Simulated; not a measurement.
Ideal-gas functions of AlBClFH$_{2}$O$_{2}$, SMILES `[OH][AlH][O]B(F)Cl` at 400 K and 1 bar, from a frequency run at PBE0-D4/def2-TZVP.

Molar mass 126.26 g/mol, point group C1 (symmetry number 1), electronic degeneracy 1, moments of inertia 121.857, 457.551, 530.782 u Å². Harmonic wavenumbers (cm⁻¹, unscaled): 19, 33, 60, 238, 326, 358, 416, 501, 516, 589, 611, 670, 844, 929, 1234, 1517, 2023, 3970.

Use S(trans) = R[1.5 ln M + 2.5 ln T − 1.1517]; rotational temperatures θ = 24.2544 K / I; S(rot) = R[ln(√π/σ · √(T³/θAθBθC)) + 1.5]; for each mode x = 1.438777 ν̃/T, S = R[x/(eˣ − 1) − ln(1 − e⁻ˣ)] and H = RT x/(eˣ − 1); 1 cm⁻¹ = 0.0119627 kJ/mol; R = 8.31446 J/(mol·K).

**Question.** By hand: the entropy, in J/(mol·K).

**Answer.** Translation 175.3. Rotation: θ = 0.199, 0.053, 0.0457 K, giving 123.7. Vibration, mode by mode: 30.63, 26.04, 21.08, 9.86, 7.45, 6.76, 5.70, 4.46, 4.27, 3.47, 3.26, 2.76, 1.68, 1.32, 0.54, 0.23, 0.05, 0.00, in all 129.6. Electronic 0.0. Sum 428.6 J/(mol·K).

**Question.** By hand: H − E and G − E in kJ/mol, counted from the electronic energy.

**Answer.** Zero-point energy ½ × 14854 × 0.0119627 = 88.8; thermal vibration 22.4; translation, rotation and pV give 4 RT = 13.3. H − E = 124.5 kJ/mol, and G − E = 124.5 − 400 × 428.6/1000 = -46.9 kJ/mol.

Vibration gives 30 % of the entropy, 77.7 J/(mol·K) of it from the modes under 150 cm⁻¹: soft modes count most, and the harmonic formula is weakest for them. The sum counts one conformer and one mirror image; others add a mixing term.

Wall-clock times of runs on this molecule (8 atoms): PBE0-D4/def2-TZVP relaxation, 47 s; PBE0-D4/def2-TZVP vibrational analysis, 92 s. They ran on 4 threads of Arm Neoverse V2. The hosts were shared with other jobs. The program was a development build.
